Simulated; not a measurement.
The nuclear charge of neutral radium is varied continuously with 88 electrons held in [Rn] 7s2. Calculated with a radial shooting solver on a logarithmic mesh with Libxc functionals: Dirac Kohn-Sham, LDA (Slater exchange, Perdew-Wang correlation), spin-unpolarised, spherical densities, finite nucleus; Fermi nuclear charge, rms radius 5.7211 fm. By the Hellmann-Feynman theorem dE/dZ = E(electron-nucleus)/Z, the electronic potential at the nucleus (averaged over a nucleus of fixed radius).

| Z | E (hartree) | E(electron-nucleus)/Z (hartree) | HOMO | e(HOMO) (eV) | <r> HOMO (bohr) |
|---|---|---|---|---|---|
| 87.8 | -24880.7467 | -724.276 | 7s1/2 | -2.404 | 4.927 |
| 87.9 | -24953.2441 | -725.672 | 7s1/2 | -2.900 | 4.803 |
| 88 | -25025.8812 | -727.070 | 7s1/2 | -3.416 | 4.689 |
| 88.1 | -25098.6581 | -728.469 | 7s1/2 | -3.949 | 4.585 |
| 88.2 | -25171.5750 | -729.870 | 7s1/2 | -4.500 | 4.490 |
| 88.3 | -25244.6321 | -731.272 | 7s1/2 | -5.067 | 4.401 |
| 88.4 | -25317.8295 | -732.676 | 7s1/2 | -5.650 | 4.318 |
| 88.5 | -25391.1673 | -734.081 | 7s1/2 | -6.248 | 4.240 |
| 88.6 | -25464.6458 | -735.488 | 7s1/2 | -6.861 | 4.168 |
| 88.7 | -25538.2650 | -736.897 | 7s1/2 | -7.488 | 4.099 |
| 88.8 | -25612.0252 | -738.307 | 7s1/2 | -8.128 | 4.034 |
| 88.9 | -25685.9265 | -739.719 | 7s1/2 | -8.783 | 3.973 |
| 89 | -25759.9692 | -741.133 | 7s1/2 | -9.450 | 3.914 |

The central difference of E at Z = 88 is -727.070 hartree, to compare with the third column; the second derivative is -14 hartree.

Run times: 13 timed runs behind this needed 0.22 to 0.23 s of wall time each (median 0.22 s), on one thread (processor not recorded).
